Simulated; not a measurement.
Results of a calculation; reference values are marked as such.
Task: Species: Ds. Configuration: [Rn] 5f13 6d10 7p1 (a chosen configuration; the ground configuration is not known). Level of theory: scalar-relativistic Kohn-Sham, r2SCAN, spin-polarised, spherical densities, finite nucleus; open shells are filled with parallel spins first (spin-orbit coupling, left out, can overturn this in heavy ions); meta-GGA in the generalised Kohn-Sham scheme; Fermi nuclear charge, rms radius 6.05 fm (estimated from 0.836 A^(1/3) + 0.57 fm) (a radial shooting solver on a logarithmic mesh with Libxc functionals). Some entries of the table are withheld. Estimate them.

| orbital | occ. | eigenvalue (eV) | r(max) (bohr) |
|---|---|---|---|
| 1s up | 1 | -183112.0 | 0.005533 |
| 1s down | 1 | -183112.0 | 0.005533 |
| 2s up | 1 | -36990.63 | 0.03554 |
| 2s down | 1 | -36990.63 | 0.03554 |
| 2p up | 3 | -28155.48 | 0.03264 |
| 2p down | 3 | -28155.47 | 0.03264 |
| 3s up | 1 | -9885.421 | 0.1026 |
| 3s down | 1 | -9885.062 | 0.1026 |
| 3p up | 3 | -7516.517 | 0.1105 |
| 3p down | 3 | -7516.108 | 0.1105 |
| 3d up | 5 | -6016.911 | 0.09155 |
| 3d down | 5 | -6016.590 | 0.09155 |
| 4s up | 1 | -2805.353 | 0.2274 |
| 4s down | 1 | -2805.181 | 0.2274 |
| 4p up | 3 | -2036.697 | 0.2528 |
| 4p down | 3 | -2036.608 | 0.2528 |
| 4d up | 5 | -1463.276 | 0.2556 |
| 4d down | 5 | -1463.148 | 0.2556 |
| 4f up | 7 | -923.6711 | 0.2162 |
| 4f down | 7 | -923.3699 | 0.2162 |
| 5s up | 1 | -717.4572 | 0.4556 |
| 5s down | 1 | -716.5992 | 0.4555 |
| 5p up | 3 | -464.8793 | 0.5187 |
| 5p down | 3 | -463.7503 | 0.5186 |
| 5d up | 5 | -257.2405 | 0.5706 |
| 5d down | 5 | -256.0163 | 0.5703 |
| 6s up | 1 | -126.5533 | 0.9088 |
| 6s down | 1 | -125.7751 | 0.9096 |
| 5f up | 7 | (1) | 0.6353 |
| 5f down | 6 | (2) | 0.6354 |
| 6p up | 3 | -59.1909 | 1.100 |
| 6p down | 3 | -58.8084 | 1.102 |
| 6d up | 5 | -9.0845 | 1.450 |
| 6d down | 5 | -8.8580 | 1.452 |
| 7p up | 1 | -2.0772 | 3.525 |

Result: 
(1) 5f up eigenvalue (eV): -65.5314
(2) 5f down eigenvalue (eV): -64.3945

The calculation behind this took 0.26 s on one thread (processor not recorded).
